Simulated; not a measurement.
Reactions of `[CH3][GeH]([F])[F]`.

Gas-phase electronic energies from the program, PBE0-D4/def2-TZVP geometries. CBS: MP2 limit from def2 TZ/QZ plus the TZ coupled-cluster correction, frozen cores. This one scheme is used for every species. Elements past krypton have def2 core potentials. For Ge, Sb, Se, W outer-core shells are correlated without core-valence functions, which leaves a few kJ/mol of doubt a bond. Scalar relativity is left out up to krypton. Each species was taken in one conformer, which may not be the lowest.

Problem. Order these by ΔE at CCSD(T)/CBS, lowest first. (Best estimate.)
A. `[CH3][GeH]([F])[F]` + CH₃SH → `C[S][GeH]([F])[F]` + CH₄
B. `[CH3][GeH]([F])[F]` + `[O]=[W]([OH])([F])([Cl])[Cl]` → `[CH3][GeH]([F])[Cl]` + `[O]=[W]([OH])([F])([F])[Cl]`
C. `[CH3][GeH]([F])[F]` + `N[BH][GeH3]` → `CN[BH][GeH3]` + `[F][GeH2][F]`
D. `[CH3][GeH]([F])[F]` + `CNB(C)C` → `C[NH][GeH]([F])[F]` + `CB(C)C`
E. `[CH3][GeH]([F])[F]` + H₂Se → `[CH3][GeH]([F])[SeH]` + H–F
F. `[CH3][GeH]([F])[F]` + `[CH3][Sb]([NH2])[SiH3]` → `[CH3][Ge]([F])([F])[SiH3]` + `[CH3][SbH][NH2]`

Solution. A (-0.51 eV), B (-0.23 eV), E (+0.07 eV), F (+0.17 eV), C (+0.86 eV), D (+1.15 eV).

Largest T1 diagnostic: 0.021, for `[O]=[W]([OH])([F])([Cl])[Cl]`.

Wall times of runs on species here: PBE0-D4/def2-TZVP vibrational analysis (16 runs), 1.2 s to 3.6 min each. They ran on 2 to 4 threads of various AMD EPYC, Arm Neoverse and Intel Xeon processors (where recorded). Some shared hosts; development build.
